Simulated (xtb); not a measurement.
xtb input (GFN2-xTB):

```bash
xtb mol.xyz --gfn 2 --sp --chrg 0 --uhf 2
```
mol.xyz:
```
2

Au    -0.00000000    -0.00000000    -0.01933333
H      0.00000000     0.00000000     1.52733346
```

End of the output:

```
         :::::::::::::::::::::::::::::::::::::::::::::::::::::
         ::                     SUMMARY                     ::
         :::::::::::::::::::::::::::::::::::::::::::::::::::::
         :: total energy              -4.175802966753 Eh    ::
         :: gradient norm              0.038692290965 Eh/a0 ::
         :: HOMO-LUMO gap              4.606089042617 eV    ::
         ::.................................................::
         :: SCC energy                -4.180267394735 Eh    ::
         :: -> isotropic ES            0.012054257178 Eh    ::
         :: -> anisotropic ES         -0.000263724585 Eh    ::
         :: -> anisotropic XC          0.000102878214 Eh    ::
         :: -> dispersion             -0.000433936339 Eh    ::
         :: repulsion energy           0.004464427982 Eh    ::
         :: add. restraining           0.000000000000 Eh    ::
         :: total charge               0.000000000607 e     ::
         :::::::::::::::::::::::::::::::::::::::::::::::::::::

           -------------------------------------------------
          |                Property Printout                |
           -------------------------------------------------

    * Orbital Energies and Occupations

         #    Occupation            Energy/Eh            Energy/eV
      -------------------------------------------------------------
         1        2.0000           -0.4973934             -13.5348
         2        2.0000           -0.4514730             -12.2852
         3        2.0000           -0.4514730             -12.2852
         4        2.0000           -0.4503241             -12.2539
         5        2.0000           -0.4503241             -12.2539
         6        1.0000           -0.4292731             -11.6811
         7        1.0000           -0.2198573              -5.9826 (HOMO)
         8                         -0.0505866              -1.3765 (LUMO)
         9                         -0.0505866              -1.3765
        10                          0.5501439              14.9702
      -------------------------------------------------------------
                  HL-Gap            0.1692707 Eh            4.6061 eV
             Fermi-level           -0.2872836 Eh           -7.8174 eV

     #   Z          covCN         q      C6AA      α(0)
     1  79 Au       0.916     0.166   281.492    32.153
     2   1 H        0.916    -0.166     8.565     4.578

 Mol. C6AA /au·bohr⁶  :        387.139545
 Mol. C8AA /au·bohr⁸  :      30940.543528
 Mol. α(0) /au        :         36.730646
Note: The following floating-point exceptions are signalling: IEEE_DENORMAL
normal termination of xtb

Wiberg/Mayer (AO) data.
largest (>0.10) Wiberg bond orders for each atom

 ---------------------------------------------------------------------------
     #   Z sym  total        # sym  WBO       # sym  WBO       # sym  WBO
 ---------------------------------------------------------------------------
     1  79 Au   0.859 --     2 H    0.859
     2   1 H    0.859 --     1 Au   0.859
 ---------------------------------------------------------------------------

Topologies differ in total number of bonds
Writing topology from bond orders to xtbtopo.mol

molecular dipole:
                 x           y           z       tot (Debye)
 q only:        0.000       0.000      -0.485
   full:       -0.000       0.000       0.239       0.607
molecular quadrupole (traceless):
                xx          xy          yy          xz          yz          zz
 q only:        0.692       0.000       0.692       0.000       0.000      -1.383
  q+dip:        0.457       0.000       0.457       0.000      -0.000      -0.913
   full:        1.673      -0.000       1.673       0.000       0.000      -3.346

           -------------------------------------------------
          | TOTAL ENERGY               -4.175802966753 Eh   |
          | GRADIENT NORM               0.038692290965 Eh/α |
          | HOMO-LUMO GAP               4.606089042617 eV   |
           -------------------------------------------------

------------------------------------------------------------------------
------------------------------------------------------------------------
 total:
 SCF:
```
